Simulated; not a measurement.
Input:

Input:
```yaml
crystal:
  periodic: [false, false, false]
  atoms:
    - {symbol: Hf, position_ang: [-0.00000000, -0.00000000, -0.20317062]}
    - {symbol: F, position_ang: [0.00000000, 0.00000000, 1.62536498]}
basis:
  gaussian:
    orbitals: def2-TZVPD
hamiltonian:
  xc: {name: SVWN5}
total_charge: 1
magnetization: {spin_polarized: true, initial_magnetization: 2}
output: {forces: true}
```

Question: What final total energy does it print?

Answer: -146.85224 Eh (SVWN5/def2-TZVPD). The basis has 83 functions.

This is an excited triplet: at this geometry the singlet lies 0.18 eV lower at CCSD(T)/CBS(def2-TZVPPD,def2-QZVPPD).
